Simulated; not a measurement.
Values are calculated unless marked as measured or tabulated.
The curium ion Cm25+, 71 electrons, occupied as [Xe] 4f14 5d3.

Code: a radial shooting solver on a logarithmic mesh with Libxc functionals. Model: non-relativistic Kohn-Sham, PBE, spin-polarised, spherical densities, point nucleus; open shells are filled with parallel spins first (spin-orbit coupling, left out, can overturn this in heavy ions); relativity is left out, which matters for an element this heavy.

Energy parts (hartree):
total: -28158.8913
kinetic: 28154.5072
electron-nucleus: -65128.8920
Hartree: 9256.8798
exchange-correlation: -441.3862

Orbitals (lengths in bohr, moments of r in powers of bohr; r(max) is where P^2 peaks; r(90%) holds 90 % of the orbital's charge):
orbital,occ.,eigenvalue (hartree),<r^4>,r(max),r(90%),<1/r>
1s up,1,-4056.444,2.761e-07,0.01046,0.0280,95.44
1s down,1,-4056.444,2.760e-07,0.01046,0.0280,95.44
2s up,1,-728.8975,0.00004287,0.05651,0.101,22.68
2s down,1,-728.8572,0.00004287,0.05651,0.101,22.68
2p up,3,-706.9992,0.00002650,0.04371,0.0893,22.72
2p down,3,-706.9678,0.00002650,0.04371,0.0893,22.72
3s up,1,-203.2346,0.001356,0.1523,0.237,8.970
3s down,1,-203.2164,0.001356,0.1523,0.237,8.971
3p up,3,-192.4421,0.001170,0.1425,0.229,8.938
3p down,3,-192.4247,0.001170,0.1425,0.229,8.938
3d up,5,-172.3119,0.0007389,0.1108,0.205,8.894
3d down,5,-172.2849,0.0007389,0.1108,0.205,8.894
4s up,1,-68.75964,0.02483,0.3293,0.488,4.120
4s down,1,-68.73261,0.02478,0.3294,0.488,4.121
4p up,3,-63.69232,0.02517,0.3255,0.491,4.049
4p down,3,-63.66254,0.02511,0.3255,0.491,4.049
4d up,5,-54.23789,0.02520,0.3119,0.493,3.910
4d down,5,-54.20115,0.02512,0.3120,0.493,3.911
4f up,7,-41.10456,0.02305,0.2614,0.485,3.701
4f down,7,-41.06686,0.02291,0.2614,0.484,3.703
5s up,1,-30.74954,0.3189,0.6503,0.919,2.075
5s down,1,-30.55940,0.3189,0.6493,0.919,2.078
5p up,3,-28.58263,0.3535,0.6625,0.945,2.011
5p down,3,-28.39163,0.3540,0.6616,0.945,2.013
5d up,3,-24.66665,0.4374,0.6876,1.000,1.884
5d down,0,-24.47661,0.4394,0.6867,1.00,1.884

The highest occupied level is 5d up at -671.21 eV. Spin moment in Bohr magnetons: 3. The density falls to 0.001 e/bohr^3 at r = 1.60 bohr.

Run time: the calculation behind this took 0.23 s of wall time on one thread (processor not recorded).
